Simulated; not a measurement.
The numbers below are computed, except where a source is named.
Species: Hs V. Configuration: [Rn] 5f14 6d4.

Level of theory: scalar-relativistic Kohn-Sham, PBE, spin-polarised, spherical densities, point nucleus; open shells are filled with parallel spins first (spin-orbit coupling, left out, can overturn this in heavy ions) (a radial shooting solver on a logarithmic mesh with Libxc functionals).

Energy parts (eV):
| part | energy |
|---|---|
| total | -1159791.70 |
| kinetic | 1509413.62 |
| electron-nucleus | -3064824.09 |
| Hartree | 412938.74 |
| exchange-correlation | -17319.97 |

Orbitals (lengths in bohr, moments of r in powers of bohr):
orbital  occ.  eigenvalue (eV)      <r^2>      <r>   <1/r>
1s down     1        -175205.1  0.0001580  0.01044   173.9
1s up       1        -175205.1  0.0001580  0.01044   173.9
2s up       1        -35073.28   0.002312  0.04386   40.92
2s down     1        -35073.15   0.002312  0.04386   40.92
2p up       3        -26865.79   0.002341  0.04359   29.84
2p down     3        -26865.67   0.002341  0.04359   29.84
3s up       1        -9325.042    0.01500   0.1142   14.66
3s down     1        -9324.998    0.01500   0.1142   14.66
3p up       3        -7127.093    0.01764   0.1232   11.65
3p down     3        -7127.049    0.01764   0.1232   11.65
3d up       5        -5720.898    0.01498   0.1133   10.55
3d down     5        -5720.809    0.01498   0.1133   10.55
4s up       1        -2633.523    0.06728   0.2441   6.402
4s down     1        -2633.416    0.06728   0.2441   6.402
4p up       3        -1922.957    0.08398   0.2720   5.268
4p down     3        -1922.864    0.08397   0.2720   5.268
4d up       5        -1387.266    0.09056   0.2808   4.726
4d down     5        -1387.153    0.09056   0.2808   4.727
4f up       7        -874.6311    0.08289   0.2679   4.376
4f down     7        -874.5235    0.08288   0.2679   4.376
5s up       1        -685.4422     0.2640   0.4860   3.007
5s down     1        -685.1801     0.2641   0.4860   3.007
5p up       3        -452.4541     0.3520   0.5601   2.477
5p down     3        -452.2317     0.3521   0.5602   2.477
5d up       5        -261.2833     0.4598   0.6369   2.104
5d down     5        -261.0675     0.4592   0.6366   2.104
6s up       1        -148.9548      1.162    1.021   1.325
6s down     1        -147.7620      1.147    1.015   1.336
6p up       3         -90.3459      1.828    1.279   1.018
6p down     3         -88.0144      1.797    1.267   1.031
5f up       7         -86.0833     0.7537   0.8012   1.627
5f down     7         -85.5266     0.7408   0.7953   1.636
6d up       4         -45.5114      3.466    1.753  0.7218
6d down     0         -42.3829      3.493    1.757  0.7235

The highest occupied level is 6d up at -45.511 eV. The density falls to 0.001 e/bohr^3 at r = 3.40 bohr. For comparison, the ionisation energy in NIST's Atomic Spectra Database is 51.2 eV (semi-empirical). In exact Kohn-Sham theory the highest level is minus the ionisation energy, but local and semilocal functionals leave it too shallow, through self-interaction and a potential that decays too fast; potentials with the right tail come closer. Spin moment in Bohr magnetons: 4.

Time and hardware: the calculation behind this took 0.39 s of wall time on one thread of Arm Neoverse V2. The host was shared with other jobs, which can slow a run.
